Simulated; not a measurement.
PBE exchange is replaced step by step with exact exchange (0 % is PBE, 25 % PBE0; no dispersion term), basis def2-TZVP. System: ZrMeF3 (CH₃F₃Zr). Total charge 0; singlet. Geometry: PBE0-D4/def2-SVP.

Geometry of the singlet:

```xyz
8

Zr   -0.563    0.269   -0.847
C     0.614   -0.293    0.924
H     1.639   -0.595    0.642
H     0.149   -1.140    1.460
H     0.694    0.550    1.633
F    -2.302    0.695   -0.210
F    -0.554   -1.251   -1.988
F     0.322    1.765   -1.614
```

In the def2 sets Zr takes a core potential; there is no spin–orbit coupling.

```
exact exchange (%)  HOMO (eV)  LUMO (eV)  gap (eV)
                 0      -7.05      -2.19      4.86
                 5      -7.32      -2.01      5.31
                10      -7.60      -1.82      5.77
                15      -7.87      -1.64      6.23
                25      -8.42      -1.27      7.16
                35      -8.98      -0.89      8.09
```

Estimate the row for 50 %.


```csv
exact exchange (%),HOMO (eV),LUMO (eV),gap (eV)
50,-9.81,-0.30,9.51
```

Run times: 7 timed runs behind this (inputs of 8 atoms) needed 1.4 to 1.9 s of wall time each (median 1.7 s), on 4 threads of Arm Neoverse V2. Of these: PBE0-D4/def2-TZVP single point, 1.7 s. The hosts were shared with other jobs. The program was a development build.
